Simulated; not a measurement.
Reactions of AlH6NSi, SMILES `[NH2][AlH][SiH3]`.

Program: an electronic-structure code. Geometries: PBE0-D4/def2-TZVP. ΔE: electronic, gas phase. CCSD(T)/CBS adds triple-zeta CCSD(T) − MP2 to the extrapolated MP2 energy (def2 sets, frozen cores). This one scheme is used for every species. DFT in def2-TZVPP. For Mg outer-core shells are correlated without core-valence functions, which leaves a few kJ/mol of doubt a bond. One conformer a species, not always the lowest. Close contacts that the SMILES don't draw, and that count in the energies: S···Al 2.54 Å in `[AlH2][O]CS`; S···Al 2.50 Å in `[AlH2][O]CS[SiH3]`.

```csv
reaction,CCSD(T)/CBS(def2) (eV)
`[NH2][AlH][SiH3]` + `[OH][Mg][O][SiH3]` → `[SiH3][O][Mg][O][SiH3]` + `[NH2][AlH2]`,-1.21
`[NH2][AlH][SiH3]` + `OC[SiH2]Cl` → `[SiH3]OC[SiH2]Cl` + `[NH2][AlH2]`,-0.82
`[NH2][AlH][SiH3]` + `CO[SiH2]S` → `CO[SiH]([SiH3])S` + `[NH2][AlH2]`,0.00
`[NH2][AlH][SiH3]` + `FC[SiH3]` → `F[CH]([SiH3])[AlH][SiH3]` + NH₃,?
`[NH2][AlH][SiH3]` + PH₃ → `[SiH3][AlH][PH2]` + NH₃,0.49
`[NH2][AlH][SiH3]` + `C=N` → `C=[N][AlH][NH2]` + SiH₄,?
`[NH2][AlH][SiH3]` + `[AlH2][O]CS` → `[AlH2][O]CS[SiH3]` + `[NH2][AlH2]`,-0.51
`[NH2][AlH][SiH3]` + dimethylamine → `C[N](C)[AlH][NH2]` + SiH₄,-0.81
`[NH2][AlH][SiH3]` + `CC(C)CCCl` → `[SiH3][AlH][CH2]CCl` + `CC(C)N`,1.45
`[NH2][AlH][SiH3]` + `C=C=C(O)Cl` → `C=C=C(Cl)O[SiH3]` + `[NH2][AlH2]`,?
```

Q: Fill in the missing values. (An estimate is asked.)

A: the program gave: `[NH2][AlH][SiH3]` + `FC[SiH3]` → `F[CH]([SiH3])[AlH][SiH3]` + NH₃: +1.12 eV; `[NH2][AlH][SiH3]` + `C=N` → `C=[N][AlH][NH2]` + SiH₄: -0.62 eV; `[NH2][AlH][SiH3]` + `C=C=C(O)Cl` → `C=C=C(Cl)O[SiH3]` + `[NH2][AlH2]`: -0.80 eV.

Largest T1 diagnostic: 0.014, for `[SiH3][AlH][PH2]`.

Wall times of runs on species here (4 to 17 atoms): PBE0-D4/def2-TZVPP single point (25 runs), 0.45 to 16 s each on 2 to 4 threads, plus one NVIDIA H100 GPU for one of the runs; PBE0-D4/def2-TZVP vibrational analysis (20 runs), 7.5 s to 10 min each on 2 to 4 threads, plus one NVIDIA H100 GPU for one of the runs. They ran on various AMD EPYC, Arm Neoverse and Intel Xeon processors (where recorded). Some hosts and some GPUs were shared with other jobs. The program was a development build.
